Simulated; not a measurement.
Input (HF/def2-TZVP):

Input:
```yaml
crystal:
  periodic: [false, false, false]
  atoms:
    - {symbol: F, position_ang: [0.09702274, -0.21372001, -0.65924507]}
    - {symbol: F, position_ang: [1.90222738, -0.51284677, 0.82747112]}
    - {symbol: H, position_ang: [1.11828981, -0.37846213, 0.19861246]}
    - {symbol: F, position_ang: [-2.00182361, 0.73223562, -0.15073984]}
    - {symbol: H, position_ang: [-1.09512840, 0.32744259, -0.35598838]}
basis:
  gaussian:
    orbitals: def2-TZVP
hamiltonian:
  xc: {name: HF}
total_charge: -1
relax: {f_tol: 0.003, max_steps: 100}
```

End of the output:

```
these checks for a lower state are left out or cut short: starts, cluster_reference, orbital_swaps, neighbouring_geometries, increment
integrals: 0.02 GiB planned
679 factors; their error is unknown
mean field: 0.15 GiB planned
mean field -8154.97691646 eV, -299.6898740382 hartree, gradient 1.1e-5 eV, S^2 0.000000; 0 other end points of the search recorded, 0 dependent functions left out
the calculation of the forces begins
reference -8154.97691646 eV, -299.6898740382 hartree; 15, 15 occupied and 90, 90 virtual orbitals, 679 factors
relax step   9: F+E_penalty+E_count = -8154.97691646 eV  Δ(F+E_penalty+E_count) = +5.939e-6 eV  max|allowed force component| = 1.583e-2 eV/Å  Δτ_max = 0.0022 Å  (31 SCF iters, rejected (line search))
these checks for a lower state are left out or cut short: starts, cluster_reference, orbital_swaps, neighbouring_geometries, increment
integrals: 0.02 GiB planned
679 factors; their error is unknown
mean field: 0.15 GiB planned
mean field -8154.97692344 eV, -299.6898742945 hartree, gradient 1.1e-5 eV, S^2 0.000000; 0 other end points of the search recorded, 0 dependent functions left out
the calculation of the forces begins
reference -8154.97692344 eV, -299.6898742945 hartree; 15, 15 occupied and 90, 90 virtual orbitals, 679 factors
relax step  10: F+E_penalty+E_count = -8154.97692344 eV  Δ(F+E_penalty+E_count) = -1.035e-6 eV  max|allowed force component| = 1.049e-4 eV/Å  Δτ_max = 0.0006 Å  (31 SCF iters, accepted)
integrals: 0.02 GiB planned
679 factors; their error is unknown
mean field: 0.15 GiB planned
mean field evaluation 96: about -8154.4980 eV, gradient 1.6e1 eV
mean field -8154.97692344 eV, -299.6898742945 hartree, gradient 1.1e-5 eV, S^2 0.000000; 1 other end points of the search recorded, 0 dependent functions left out
the calculation of the forces begins
reference -8154.97692344 eV, -299.6898742945 hartree; 15, 15 occupied and 90, 90 virtual orbitals, 679 factors
Total energy: -8154.97692344 eV, -299.6898742945 hartree
Atom 0 at     0.075832    -0.167042    -0.515260 Å, force    -0.000005     0.000012     0.000037 eV/Å
Atom 1 at     2.007324    -0.571632     0.759310 Å, force     0.000095    -0.000021     0.000059 eV/Å
Atom 2 at     1.208014    -0.401770     0.240941 Å, force    -0.000025    -0.000006    -0.000060 eV/Å
Atom 3 at    -2.080096     0.731931    -0.264847 Å, force    -0.000105     0.000043     0.000009 eV/Å
Atom 4 at    -1.190487     0.363161    -0.360034 Å, force     0.000040    -0.000027    -0.000044 eV/Å
Dipole moment:    -0.002723     0.005999     0.018505 e Å
```

It need not be the lowest isomer of its formula.
